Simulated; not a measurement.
Problem. Valence configurations of Np II (all share [Rn]). Calculated with a radial shooting solver on a logarithmic mesh with Libxc functionals: Dirac Kohn-Sham, PBE, spin-unpolarised, spherical densities, finite nucleus; open shells fill j = l - 1/2 first; Fermi nuclear charge, rms radius 5.7436 fm. Order these by energy: 5f5 7s1; 5f4 7p2; 5f5 7p1; 5f4 6d1 7p1; 5f3 6d1.5 7s1.5; 5f4 6d1 7s1; 5f4 6d1.5 7s0.5; 5f3 6d2 7s1; 5f4 7s1 7p1; 5f3.5 6d1.5 7s1.

Solution. From the lowest, in eV above it: 5f5 7s1 0.000; 5f4 6d1 7s1 1.295; 5f4 6d1.5 7s0.5 1.933; 5f3.5 6d1.5 7s1 2.720; 5f5 7p1 3.099; 5f4 7s1 7p1 3.704; 5f3 6d1.5 7s1.5 4.403; 5f4 6d1 7p1 4.611; 5f3 6d2 7s1 4.713; 5f4 7p2 7.244. NIST lists [Rn] 5f4 6d1 7s1 as the ground configuration; this level of theory puts 5f5 7s1 lower, by 1.295 eV. The energies are those of spherical spin-averaged densities, not of single terms.

Time and hardware: 10 timed runs behind this took 0.17 to 0.19 s of wall time each (median 0.18 s), on one thread (processor not recorded).
